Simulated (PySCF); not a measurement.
C₄H₁₆Ga₂N₂, singlet, geometry from GFN2-xTB (such geometries of metal compounds can be far from the true shape); DF-BLYP/def2-SV(P) in PySCF.

Input for PySCF:
```python
from pyscf import gto, scf, dft

mol = gto.M(
    atom='''
Ga    1.48602766   -0.02870464    0.00277676
Ga   -1.48602811    0.02870452   -0.00252355
N     0.02735221    1.41668289    0.00722239
H     0.04076898    2.03652069   -0.80235586
H     0.03768029    2.02679436    0.82422060
C     2.29678491   -0.04527347    1.85729481
H     2.90717867   -0.93629458    2.02914745
H     1.50838124   -0.03041697    2.61620418
H     2.94112821    0.82134301    2.03000868
C     2.28608292   -0.04324711   -1.85631290
H     2.89525504   -0.93410565   -2.03310112
H     2.92920581    0.82359563   -2.03223986
H     1.49282297   -0.02755555   -2.61019969
N    -0.02737561   -1.41668884    0.00583406
H    -0.03788947   -2.03578903   -0.80435127
H    -0.04063103   -2.02754412    0.82223400
C    -2.30342741    0.04358567    1.84909087
H    -2.94838423   -0.82318670    2.01870474
H    -2.91443469    0.93445089    2.01956597
H    -1.51774898    0.02803671    2.61080744
C    -2.27941464    0.04494146   -1.86445493
H    -2.92190140   -0.82173964   -2.04347534
H    -1.48345757    0.02993521   -2.61550753
H    -2.88795063    0.93596164   -2.04261408
''',
    basis='def2-sv(p)',
    verbose=4,
)

mf = dft.RKS(mol)
mf.xc = 'blyp'
mf.init_guess = 'mod_huckel'
mf = mf.density_fit(auxbasis='def2-universal-jkfit')
mf.kernel()
```

Output, abridged:

```
PySCF version 2.14.0

[INPUT] verbose = 4
[INPUT] num. atoms = 24
[INPUT] num. electrons = 116
[INPUT] charge = 0
[INPUT] spin (= nelec alpha-beta = 2S) = 0
[INPUT] symmetry False subgroup None
[INPUT] Mole.unit = angstrom
[INPUT] Symbol           X                Y                Z      unit          X                Y                Z       unit  Magmom
[...]
nuclear repulsion = 1070.62791457942
number of shells = 92
number of NR pGTOs = 356
number of NR cGTOs = 180
basis = def2-sv(p)
ecp = {}

******** <class 'pyscf.df.df_jk.DFRKS'> ********
method = DFRKS
initial guess = mod_huckel
damping factor = 0
level_shift factor = 0
DIIS = <class 'pyscf.scf.diis.CDIIS'>
diis_start_cycle = 1
diis_space = 8
diis_damp = 0
SCF conv_tol = 1e-09
SCF conv_tol_grad = None
SCF max_cycles = 50
direct_scf = False
XC library pyscf.dft.libxc version 7.1.2
    S. Lehtola, C. Steigemann, M. J. T. Oliveira, and M. A. L. Marques,  SoftwareX 7, 1–5 (2018)
XC functionals = blyp
    A. D. Becke,  Phys. Rev. A 38, 3098 (1988)
    C. Lee, W. Yang, and R. G. Parr,  Phys. Rev. B 37, 785 (1988)
    B. Miehlich, A. Savin, H. Stoll, and H. Preuss,  Chem. Phys. Lett. 157, 200 (1989)
radial grids:
    Treutler-Ahlrichs [JCP 102, 346 (1995); DOI:10.1063/1.469408] (M4) radial grids

becke partition: Becke, JCP 88, 2547 (1988); DOI:10.1063/1.454033
pruning grids: <function nwchem_prune>
grids dens level: 3
symmetrized grids: False
atomic radii adjust function: <function treutler_atomic_radii_adjust>
small_rho_cutoff = 0
Set gradient conv threshold to 3.16228e-05
Initial guess from on-the-fly Huckel, doi:10.1021/acs.jctc.8b01089,
employing the updated GWH rule from doi:10.1021/ja00480a005.
Spherically averaged atomic HF for {'C', 'Ga', 'H', 'N'}

******** <class 'pyscf.scf.atom_hf.AtomSphAverageRHF'> ********
method = AtomSphAverageRHF
initial guess = minao
damping factor = 0
level_shift factor = 0
DIIS = <class 'pyscf.scf.diis.CDIIS'>
diis_start_cycle = 1
diis_space = 8
diis_damp = 0
SCF conv_tol = 1e-09
SCF conv_tol_grad = None
SCF max_cycles = 50
direct_scf = True
direct_scf_tol = 1e-13
atom = Ga
Set gradient conv threshold to 3.16228e-05
Initial guess from minao.
init E= -1922.31237129718
cycle= 1 E= -1922.86702775328  delta_E= -0.555  |g|=    0  |ddm|= 0.495
cycle= 2 E= -1922.86754391544  delta_E= -0.000516  |g|=    0  |ddm|= 0.0567
cycle= 3 E= -1922.86781935441  delta_E= -0.000275  |g|=    0  |ddm|= 0.0268
cycle= 4 E= -1922.86782084979  delta_E= -1.5e-06  |g|=    0  |ddm|= 0.00616
[...]
Extra cycle  E= -53.7711383852652  delta_E= -1.82e-12  |g|=    0  |ddm|= 4.02e-06
Atomic HF for atom  N  converged. SCF energy = -53.7711383852652

******** 1 electron system ********
Atomic HF for atom  H  converged. SCF energy = -0.499278405714347

******** <class 'pyscf.scf.atom_hf.AtomSphAverageRHF'> ********
method = AtomSphAverageRHF
initial guess = minao
damping factor = 0
level_shift factor = 0
DIIS = <class 'pyscf.scf.diis.CDIIS'>
diis_start_cycle = 1
diis_space = 8
diis_damp = 0
SCF conv_tol = 1e-09
SCF conv_tol_grad = None
SCF max_cycles = 50
direct_scf = True
direct_scf_tol = 1e-13
atom = C
Set gradient conv threshold to 3.16228e-05
Initial guess from minao.
init E= -37.2333149440104
cycle= 1 E= -37.2800860473189  delta_E= -0.0468  |g|=    0  |ddm|= 0.442
cycle= 2 E= -37.2840519877499  delta_E= -0.00397  |g|=    0  |ddm|= 0.177
cycle= 3 E= -37.2844600537634  delta_E= -0.000408  |g|=    0  |ddm|= 0.0341
cycle= 4 E= -37.2844632102069  delta_E= -3.16e-06  |g|=    0  |ddm|= 0.00702
cycle= 5 E= -37.2844632104837  delta_E= -2.77e-10  |g|=    0  |ddm|= 4.49e-05
Extra cycle  E= -37.284463210485  delta_E= -1.39e-12  |g|=    0  |ddm|= 4.1e-06
Atomic HF for atom  C  converged. SCF energy = -37.284463210485

[...]
tot grids = 283016
init E= -4118.3613702945
[...]
cycle= 1 E= -4117.86528600858  delta_E= 0.496  |g|= 3.29  |ddm|= 5.53

WARN: HOMO 0.0907832349449463 == LUMO 0.091069389141076

cycle= 2 E= -4113.93596446163  delta_E= 3.93  |g|= 3.98  |ddm|= 12.6
[...]
cycle= 3 E= -4120.50071190559  delta_E= -6.56  |g|= 0.555  |ddm|= 11.6
[...]
cycle= 4 E= -4120.5690917858  delta_E= -0.0684  |g|= 0.384  |ddm|= 1.14
[...]
cycle= 5 E= -4120.59863190471  delta_E= -0.0295  |g|= 0.131  |ddm|= 0.504
[...]
cycle= 6 E= -4120.60269945486  delta_E= -0.00407  |g|= 0.0233  |ddm|= 0.163
[...]
cycle= 7 E= -4120.60283297681  delta_E= -0.000134  |g|= 0.013  |ddm|= 0.0551
[...]
cycle= 8 E= -4120.60285984101  delta_E= -2.69e-05  |g|= 0.00341  |ddm|= 0.0136
[...]
cycle= 9 E= -4120.6028627435  delta_E= -2.9e-06  |g|= 0.000526  |ddm|= 0.00414
[...]
cycle= 10 E= -4120.60286282829  delta_E= -8.48e-08  |g|= 5.9e-05  |ddm|= 0.000853
[...]
cycle= 11 E= -4120.60286282936  delta_E= -1.06e-09  |g|= 1.52e-05  |ddm|= 0.0001
[...]
cycle= 12 E= -4120.60286282941  delta_E= -4.73e-11  |g|= 6.32e-06  |ddm|= 2.86e-05
[...]
Extra cycle  E= -4120.60286282936  delta_E= 4.18e-11  |g|= 1.22e-05  |ddm|= 2.16e-05
converged SCF energy = -4120.60286282936
```
